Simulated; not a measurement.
Correlation energies from several functionals, in hartree. Species: C2+ [He] 2s2; Mt4+ [Rn] 5f14 6d5; Be [He] 2s2. Calculated with a radial shooting solver on a logarithmic mesh with Libxc functionals: non-relativistic Kohn-Sham, r2SCAN, spin-polarised, spherical densities, point nucleus; meta-GGA in the generalised Kohn-Sham scheme. Every spin shell is full or empty, so the densities are truly spherical. Functionals are evaluated on that one density, not self-consistently.

| functional | C2+ | Mt4+ | Be |
|---|---|---|---|
| PW92 | -0.27396 | -11.601 | -0.22430 |
| VWN5 | -0.27511 | -11.647 | -0.22504 |
| Wigner | -0.19951 | -5.6427 | -0.18361 |
| Chachiyo | -0.26811 | -11.485 | -0.21911 |
| PBE | -0.096318 | -7.0181 | -0.085823 |
| LYP | -0.11431 | -5.9021 | -0.094765 |
| P86 | -0.10826 | -7.8370 | -0.093620 |
| PW91 | -0.10905 | -7.5052 | -0.094536 |
| TPSS | -0.097988 | -7.0106 | -0.087199 |
| revTPSS | -0.10299 | -7.0543 | -0.092748 |
| r2SCAN | -0.096168 | -7.0492 | -0.083186 |
| Tao-Mo | -0.074640 | -6.8955 | -0.064501 |

Run times: 3 timed runs behind this took 0.08 to 0.3 s of wall time each, on one thread (processor not recorded).
